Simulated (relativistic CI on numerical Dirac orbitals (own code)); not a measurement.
Calculated at this level of theory: Dirac-Coulomb-Breit CI, KLI orbitals optimised for each configuration, a model potential for QED, unscaled Slater integrals (own radial code, finite nucleus).

The strongest absorption lines from the ground level of an ion, among the configurations computed and to levels below about 9360 eV (vacuum wavelength in nm, gf): 0.21837 (0.15), 0.21933 (0.13), 0.21942 (0.11), 0.25005 (0.21), 0.25014 (0.36), 0.32126 (0.26), 0.82770 (1.9), 5.6986 (0.13).

Question: Which ion is it?
A. Ts LXXXVII
B. Lr LXXV
C. Ts LXXXIX
D. Ts XCI

Answer: C. Ts LXXXIX has 29 electrons and the ground level 3d10 4s 2S_1/2; the strongest line goes to 3d10 4p 2P°_3/2. The pattern of lines fixes the number of electrons, and along that sequence the line energies rise steadily with the charge (about as its square where n changes within one kind of shell, about linearly where n is kept but much faster in heavy ions where fine structure, which grows about as Z⁴, sets the gap, and irregularly where shells cross), which fixes Z. Configurations outside the model, such as inner-shell arrays, can give stronger lines. At this charge energies of transitions that change n are usually good to better than 1 %, and those within a shell (Δn = 0) to a few per cent.

LS names give the leading component of a level, which can be under half, so a name can repeat, a term be missing and a line seem to break the LS rules.

Timing: the calculation behind this needed 1 s of wall time on one thread (processor not recorded).
